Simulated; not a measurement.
All-electron atom: Lr3+ in [Rn] 5f14. Calculated with a radial shooting solver on a logarithmic mesh with Libxc functionals: Dirac Kohn-Sham, LDA (Slater exchange, Perdew-Wang correlation), spin-unpolarised, spherical densities, point nucleus.

X-ray form factor f0, the Fourier transform of the density (f0(0) = 100):

sin(theta)/lambda (1/angstrom)  f0 (electrons)
0.05                                    99.153
0.1                                     96.736
0.15                                    93.083
0.2                                     88.633
0.25                                    83.816
0.3                                     78.977
0.4                                     70.048
0.5                                     62.579
0.6                                     56.479
0.8                                     47.246
1                                       40.574
1.25                                    34.306
1.5                                     29.295
2                                       21.533

Timing: the calculation behind this took 0.22 s of wall time on one thread (processor not recorded).
